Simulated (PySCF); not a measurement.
Spinor energies of Th⁷³⁺ (thorium, charge +73)

Start: [Ne] 3s2 3p5; 3p1/2 filled at m_j = +1/2; 3p3/2 filled at m_j = -3/2, -1/2, +1/2, +3/2. Calculated with PySCF 2.14 in an even-tempered Gaussian basis (17 s from 28 bohr⁻², ratio 2.4; 15 p from 36 bohr⁻², ratio 2.4; 4 d from 130 bohr⁻², ratio 2.6; 4 f from 190 bohr⁻², ratio 2.6): generalised Hartree-Fock with the X2C-1e Hamiltonian and a Gaussian nucleus; one run each with spin-orbit coupling (SO) screened by Boettger's factors, then bare. This is a chosen level, not necessarily the ground level.

| spinor shell | electrons | ε, screened SO (eV) | ε, bare SO (eV) | weight of nominal j (bare SO) | rms radius, bare SO (bohr) |
| --- | --- | --- | --- | --- | --- |
| 1s1/2 | 2 | -116686.6 | -116683.9 | 1.000 | 0.0158 |
| 2s1/2 | 2 | -26795.9 | -26795.3 | 1.000 | 0.0633 |
| 2p1/2 | 2 | -26072.6 | -26149.6 | 1.000 | 0.0529 |
| 2p3/2 | 4 | -22585.5 | -22566.2 | 1.000 | 0.0620 |
| 3s1/2 | 2 | -10597.1 | -10597.0 | 1.000 | 0.154 |
| 3p1/2 | 1 | -10327.6 | -10347.6 | 1.000 | 0.145 |
| 3p3/2 | 4 | -9387.6 | -9382.4 | 1.000 | 0.160 |

```tsv
quantity	screened SO	bare SO
E (hartree)	-19906.43366	-19909.33175
M_J	1/2	1/2
⟨J²⟩	0.750	0.750
⟨L²⟩	2.098	2.103
⟨S²⟩	0.848	0.853
```

Each row is a mean over spinors that exchange with the open shell spreads, by up to 29.875 eV (2p1/2).

Breit and QED terms are absent; they matter most for the inner s and p1/2 levels.

Densities and radii are taken from the X2C orbitals without a picture-change correction, which distorts them close to the nucleus.
